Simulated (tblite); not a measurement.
Species: C₆H₁₀B₂F₂.
SMILES with atom numbers: `[CH2:1]=[CH:2]/[C:3](=[CH:4]\[B:5]([F:6])[F:7])[B:8]([CH3:9])[CH3:10]` (hydrogens: H11, H12 on C1; H13 on C2; H14 on C4; H15, H16, H17 on C9; H18, H19, H20 on C10)

Computed with GFN2-xTB (tblite), gas phase: L-BFGS steps from a force-field or distance-geometry start until the largest atomic force falls under 0.01 eV/Å.

The end geometry, which sets the zero of energy:
```
atom  x, y, z in Å
C1     -1.3283   -1.9953    0.0875
C2     -1.5377   -0.6833    0.0012
C3     -0.4567    0.2874   -0.0259
C4     -0.7023    1.6194   -0.1384
B5     -2.0339    2.3701   -0.2739
F6     -2.0489    3.6934   -0.3908
F7     -3.2527    1.8464   -0.2936
B8      1.0288   -0.2228    0.0611
C9      1.7514   -0.2161    1.4596
C10     1.7721   -0.6652   -1.2539
H11    -2.1433   -2.6987    0.1075
H12    -0.3335   -2.4074    0.1362
H13    -2.5470   -0.3032   -0.0480
H14     0.1711    2.2636   -0.1457
H15     2.8144   -0.4382    1.4141
H16     1.6241    0.7410    1.9626
H17     1.2892   -0.9531    2.1164
H18     2.2753    0.2114   -1.6641
H19     1.1056   -1.0293   -2.0320
H20     2.5470   -1.4092   -1.0828
```

Problem. These geometries come from the run, each turned onto the end geometry. Order them by energy, lowest first.
A.
```
atom  x, y, z in Å
C1     -1.3716   -1.9815    0.1534
C2     -1.5464   -0.6681    0.0243
C3     -0.4461    0.2784   -0.0367
C4     -0.6680    1.6125   -0.1753
B5     -1.9836    2.3894   -0.3103
F6     -1.9691    3.7094   -0.4613
F7     -3.2136    1.8926   -0.3049
B8      1.0413   -0.2247    0.0602
C9      1.7175   -0.3164    1.4792
C10     1.8092   -0.5700   -1.2705
H11    -2.2054   -2.6621    0.1903
H12    -0.3890   -2.4180    0.2249
H13    -2.5459   -0.2661   -0.0451
H14     0.2184    2.2380   -0.2085
H15     2.7997   -0.4142    1.4468
H16     1.4671    0.5419    2.1002
H17     1.3297   -1.1860    2.0107
H18     1.8165    0.2938   -1.9348
H19     1.2949   -1.3544   -1.8245
H20     2.8391   -0.8837   -1.1211
```
B.
```
atom  x, y, z in Å
C1     -1.4395   -1.9359    0.3736
C2     -1.5578   -0.6362    0.0917
C3     -0.4351    0.2853   -0.0785
C4     -0.6586    1.6104   -0.2383
B5     -1.9937    2.3550   -0.4063
F6     -2.2869    3.4908    0.2167
F7     -2.9472    1.9894   -1.2503
B8      1.0598   -0.2100    0.0165
C9      1.7296   -0.4069    1.4327
C10     1.8570   -0.4734   -1.3209
H11    -2.3210   -2.5525    0.5162
H12    -0.4820   -2.4387    0.4729
H13    -2.5532   -0.1975    0.0199
H14     0.2289    2.2285   -0.2266
H15     2.8114   -0.4932    1.3736
H16     1.5020    0.3767    2.1554
H17     1.3455   -1.3306    1.8689
H18     1.7922    0.3597   -2.0219
H19     1.4321   -1.3318   -1.8422
H20     2.9112   -0.6780   -1.1561
```
C.
```
atom  x, y, z in Å
C1     -1.3436   -1.9517    0.1990
C2     -1.5142   -0.6451    0.0132
C3     -0.4233    0.3112   -0.0255
C4     -0.6655    1.6385   -0.1854
B5     -1.9977    2.3814   -0.3479
F6     -2.0157    3.7073   -0.4438
F7     -3.2146    1.8552   -0.4127
B8      1.0599   -0.1935    0.0742
C9      1.7307   -0.3640    1.4880
C10     1.7871   -0.5454   -1.2783
H11    -2.1780   -2.6317    0.2201
H12    -0.3677   -2.3852    0.3389
H13    -2.5106   -0.2528   -0.1104
H14     0.2076    2.2832   -0.1993
H15     2.8121   -0.4755    1.4597
H16     1.4871    0.4497    2.1685
H17     1.3208   -1.2628    1.9514
H18     1.7284    0.2862   -1.9808
H19     1.2593   -1.3686   -1.7621
H20     2.8326   -0.8255   -1.1698
```
D.
```
atom  x, y, z in Å
C1     -1.3424   -1.9785    0.0920
C2     -1.5344   -0.6633    0.0156
C3     -0.4448    0.2961   -0.0447
C4     -0.6868    1.6269   -0.1783
B5     -2.0199    2.3807   -0.2749
F6     -2.0351    3.7002   -0.4294
F7     -3.2422    1.8673   -0.2143
B8      1.0379   -0.2206    0.0546
C9      1.7239   -0.2589    1.4710
C10     1.8062   -0.6460   -1.2515
H11    -2.1692   -2.6671    0.1306
H12    -0.3549   -2.4093    0.1139
H13    -2.5397   -0.2702   -0.0082
H14     0.1883    2.2668   -0.2229
H15     2.7972   -0.4291    1.4405
H16     1.5356    0.6513    2.0369
H17     1.2836   -1.0637    2.0601
H18     2.0558    0.2543   -1.8141
H19     1.1975   -1.2526   -1.9192
H20     2.7381   -1.1733   -1.0606
```
E.
```
atom  x, y, z in Å
C1     -1.6762   -1.9023    0.3811
C2     -1.6477   -0.5976    0.1291
C3     -0.4168    0.1722   -0.0396
C4     -0.5338    1.4942   -0.3013
B5     -1.9239    2.1967   -0.4390
F6     -2.3967    3.0663    0.4374
F7     -2.7732    1.9724   -1.4299
B8      1.0827   -0.3157    0.0561
C9      1.8093   -0.3835    1.4610
C10     1.8821   -0.4016   -1.3115
H11    -2.5931   -2.4544    0.4939
H12    -0.7615   -2.4621    0.4783
H13    -2.5744   -0.0340    0.0272
H14     0.3835    2.0790   -0.3847
H15     2.8927   -0.3854    1.3550
H16     1.5049    0.4562    2.0901
H17     1.5535   -1.2759    2.0336
H18     1.6729    0.5053   -1.8836
H19     1.5498   -1.2153   -1.9572
H20     2.9607   -0.5035   -1.1988
```

Solution. D (0.004 eV), A (0.008 eV), C (0.016 eV), B (0.134 eV), E (0.285 eV).

In the order of the answer:

```json
{"step": "138", "E above end (eV)": "0.004", "largest force (eV/Å)": "0.02", "rms force component (eV/Å)": "0.007", "rms distance from end (Å)": "0.123", "rms bond change (Å)": "0.000", "bond most changed (Å)": "C10–H19 +0.001"}
{"step": "102", "E above end (eV)": "0.008", "largest force (eV/Å)": "0.02", "rms force component (eV/Å)": "0.007", "rms distance from end (Å)": "0.232", "rms bond change (Å)": "0.001", "bond most changed (Å)": "C10–H19 +0.002"}
{"step": "67", "E above end (eV)": "0.016", "largest force (eV/Å)": "0.07", "rms force component (eV/Å)": "0.025", "rms distance from end (Å)": "0.272", "rms bond change (Å)": "0.001", "bond most changed (Å)": "C10–H19 +0.004"}
{"step": "31", "E above end (eV)": "0.134", "largest force (eV/Å)": "0.33", "rms force component (eV/Å)": "0.100", "rms distance from end (Å)": "0.436", "rms bond change (Å)": "0.005", "bond most changed (Å)": "C2–H13 +0.011"}
{"step": "10", "E above end (eV)": "0.285", "largest force (eV/Å)": "0.31", "rms force component (eV/Å)": "0.087", "rms distance from end (Å)": "0.559", "rms bond change (Å)": "0.009", "bond most changed (Å)": "C4–B5 +0.029"}
```

What follows is the cost of the whole relaxation. On one thread of an Arm Neoverse N1 (shared host), this took 2.3 s of wall time.
